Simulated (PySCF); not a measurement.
The aim was a calculation of CdS (SMILES [S]=[Cd]), singlet, at a GFN2-xTB geometry (such geometries of metal compounds can be far from the true shape) (core potentials on Cd) with PBE/def2-SVP run with PySCF.

The PySCF input:
```python
from pyscf import gto, scf, dft

mol = gto.Mole()
mol.atom = '''
    Cd   -0.00000000   -0.00000000   -0.55920001
    S     0.00000000    0.00000000    1.67760003
'''
mol.basis = 'def2-svp'
mol.ecp = {'Cd': 'def2-svp'}
mol.verbose = 4
mol.build()

mf = dft.RKS(mol)
mf.xc = 'pbe'
mf.kernel
print('E =', mf.e_tot)
```

The log (banner, timings and long lists left out):

```
PySCF version 2.14.0

[INPUT] verbose = 4
[INPUT] num. atoms = 2
[INPUT] num. electrons = 36
[INPUT] charge = 0
[INPUT] spin (= nelec alpha-beta = 2S) = 0
[INPUT] symmetry False subgroup None
[INPUT] Mole.unit = angstrom
[INPUT] Symbol           X                Y                Z      unit          X                Y                Z       unit  Magmom
[INPUT]  1 Cd     0.000000000000   0.000000000000  -0.559200010000 AA    0.000000000000   0.000000000000  -1.056734867754 Bohr   0.0
[INPUT]  2 S      0.000000000000   0.000000000000   1.677600030000 AA    0.000000000000   0.000000000000   3.170204603262 Bohr   0.0

nuclear repulsion = 75.7048929122873
number of shells = 19
number of NR pGTOs = 93
number of NR cGTOs = 49
basis = def2-svp
ecp = {'Cd': 'def2-svp'}
E = 0
```

Question: What went wrong, and how is it mended?

Answer: mf.kernel was named but not called. No SCF is run; the script ends without an error and prints an energy of 0. Mend: mf.kernel().
```diff
 mf.xc = 'pbe'
-mf.kernel
-print('E =', mf.e_tot)
+mf.kernel()
+mf.analyze()
```
The mended run converges to -565.59020 Eh.
